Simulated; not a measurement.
All-electron atom: Cl XIII in [He] 2s2 2p1 (the NIST ground configuration). Calculated with a radial shooting solver on a logarithmic mesh with Libxc functionals: Dirac Kohn-Sham, LDA (Slater exchange, Perdew-Wang correlation), spin-unpolarised, spherical densities, finite nucleus; open shells are shared between the two j in proportion to 2j + 1; Fermi nuclear charge, rms radius 3.3654 fm.

Unscreened Slater integrals over Kohn-Sham orbitals (cm^-1). Large and small components are both included.

integral           value
F0(2p3/2,2p3/2)   582260
F2(2p3/2,2p3/2)   278150
F0(2p3/2,2p1/2)   583700
G2(2p3/2,2p1/2)   277990
F0(2p3/2,2s1/2)   533980
G1(2p3/2,2s1/2)   305050
F0(2p3/2,1s1/2)   790460
G1(2p3/2,1s1/2)   139910
F0(2p1/2,2p1/2)   585170
F0(2p1/2,2s1/2)   535030
G1(2p1/2,2s1/2)   304600
F0(2p1/2,1s1/2)   795160
G1(2p1/2,1s1/2)   140850
F0(2s1/2,2s1/2)   503230
F0(2s1/2,1s1/2)   705300
G0(2s1/2,1s1/2)    68249
F0(1s1/2,1s1/2)  2275800

Run time: the calculation behind this took 0.04 s of wall time on one thread (processor not recorded).
